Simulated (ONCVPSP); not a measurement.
BLYP ONCV dataset for Ac, scalar-relativistic all-electron reference.

actinium, optimised norm-conserving Vanderbilt (ONCV), made with ONCVPSP 4.0.1 (BLYP, scalar-relativistic). Core [Xe] 4f14 5d10, reference 6s2 6p6 6d1 7s1 7p1. Waves: 6s+7s: rc 3.05 bohr, ncon 5, nbas 8, qcut 3 1/bohr, 2 projectors; 6p+7p: rc 3.30 bohr, ncon 4, nbas 7, qcut 3.7 1/bohr, 2 projectors; 6d: rc 3.95 bohr, ncon 3, nbas 7, qcut 3.4 1/bohr, 3 projectors, debl 2.3 Ha; f scattering state at 0.23 Ha: rc 3.05 bohr, ncon 4, nbas 7, qcut 3.3 1/bohr, local. Local part: the f channel. Core correction: none.

In the f channel the program set the typed energies aside and used -0.035 Ha.

All-electron outer shells of the reference configuration (BLYP, scalar-relativistic, ld1.x):

```json
{"shell": "5d", "level (eV)": "-81.13", "outermost node (bohr)": "0.45", "outermost maximum (bohr)": "0.86"}
{"shell": "6s", "level (eV)": "-41.70", "outermost node (bohr)": "0.83", "outermost maximum (bohr)": "1.45"}
{"shell": "6p", "level (eV)": "-21.16", "outermost node (bohr)": "0.95", "outermost maximum (bohr)": "1.75"}
{"shell": "7s", "level (eV)": "-4.57", "outermost node (bohr)": "1.90", "outermost maximum (bohr)": "3.67"}
{"shell": "6d", "level (eV)": "-3.04", "outermost node (bohr)": "1.17", "outermost maximum (bohr)": "2.62"}
{"shell": "7p", "level (eV)": "-1.60", "outermost node (bohr)": "2.39", "outermost maximum (bohr)": "5.14"}
```

(1) Estimate the cutoffs (Ha) at which the residual kinetic energy of the hardest occupied pseudo-wave falls to 1 and 0.1 mHa per electron.

(2) Does the potential have ghost states?

(3) Which valence shell sets the plane-wave cutoff?

(4) Tests: 6s2 6p6 6d1 7s2 7p0; 6s2 6p6 6d1 7s1 7p0; 6s2 6p6 6d1 7s0 7p0; 6s2 6p6 6d1 7s1.5 7p0. Which has the largest error in its energy relative to the reference configuration, and how large is it?

## Answers

(1) 4.8 Ha and 18 Ha. The cutoffs count occupied waves only; projector 1 of the f channel, the hardest unoccupied one, needs 23 Ha at the loose tolerance.

(2) Ghosts flagged at negative energy: s at -150.8 eV, p at -35.7 eV; GHOST(+) flagged for d at 172.0 eV. A true bound ghost makes a file unfit for plane-wave use.

(3) 7s: 5 Ha for 1 mHa per electron, against 4 Ha for 6p.

(4) 6s2 6p6 6d1 7s0 7p0, with -8.0 meV (all-electron minus pseudo) on +14.59 eV.

The ONCVPSP run behind this took 5.4 s of wall time on one thread (processor not recorded).
